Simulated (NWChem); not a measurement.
```csv
,SMILES,formula,geometry optimised at
A,[BeH][O]C,CH4BeO,PBE-D3(BJ)/def2-SVP
B,[SnH3][CH3],CH6Sn,PBE0/def2-SVP
C,N[Se]O,NH3SeO,B3LYP/6-31G* (spherical d)
D,C[O][SnH2][F],CH5FOSn,PBE0/def2-SVP
```

### Question
Rank by dipole moment, lowest first, as NWChem gives it at B3LYP/def2-TZVP; def2 core potentials past Kr. Flexible species stand in one conformer each, which need not be the lowest.

### Answer
B (0.77 D), A (1.65 D), C (2.04 D), D (2.46 D)
